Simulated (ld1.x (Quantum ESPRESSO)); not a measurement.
Which change was made? (Po, TM)

- Element: polonium (Po)
- Generator: ld1.x (Quantum ESPRESSO) 7.5
- Type: norm-conserving Troullier–Martins (Kleinman–Bylander form)
- Functional: PBE
- Relativity: scalar-relativistic
- Frozen core: [Xe] 4f14 5d10
- Valence charge: 6
- Reference configuration: 6s2 6p4
- Partial waves: 6s (bound): rc 1.95 bohr; 6p (bound): rc 2.00 bohr; 6d channel at 0.4 Ry: rc 2.05 bohr
- Local potential: all-electron potential smoothed inside 1.85 bohr (lloc = -1)
- Core correction: none

Cutoffs, loose and tight: the cutoffs (Ry, on a coarse ladder) from which the occupation-weighted sum of valence levels, in a spherical-Bessel basis at the reference potential, stays within 10 and 1 mRy of its value at 400 Ry. They do not see the model core or the augmentation charge, which bear on the density cutoff. Test errors are all-electron minus pseudo excitation energies from the reference, over the configurations 6s2 6p3; 6s2 6p2; 6s2 6p1; 6s1 6p4; 6s1 6p5; 6s2 6p4.3; 6s2 6p0; variants that change the core or the reference have their own tests. The largest error is taken over the tests solved by every variant that gives reliable tests at all, those not shown here included: 6s1 6p4; 6s1 6p5; 6s2 6p2; 6s2 6p3; 6s2 6p4.3.

The base gives: outcome: generated; cutoff, loose: 30 Ry; cutoff, tight: 50 Ry; bound ghosts: d, s; largest test error (meV): +22.

After one change the result is: outcome: generated; cutoff, loose: 40 Ry; cutoff, tight: 100 Ry; bound ghosts: d, s; largest test error (meV): +94. Which change was it?
A. wave 6p (bound): rc 2.00 bohr becomes 6p (bound): rc 1.32 bohr
B. wave 6p (bound): rc 2.00 bohr becomes 6p (bound): rc 1.48 bohr
C. wave 6p (bound): rc 2.00 bohr becomes 6p (bound): rc 1.72 bohr

C. The others give: wave 6p (bound): rc 2.00 bohr becomes 6p (bound): rc 1.32 bohr → outcome: generated; cutoff, loose: over 300 Ry; cutoff, tight: over 300 Ry; bound ghosts: d, p, s; largest test error (meV): +72 | wave 6p (bound): rc 2.00 bohr becomes 6p (bound): rc 1.48 bohr → outcome: generated; cutoff, loose: 140 Ry; cutoff, tight: 260 Ry; bound ghosts: p, d, s; largest test error (meV): +129.

Run times: 4 timed runs behind this took 2 to 4.2 s of wall time each, on one thread (processor not recorded).
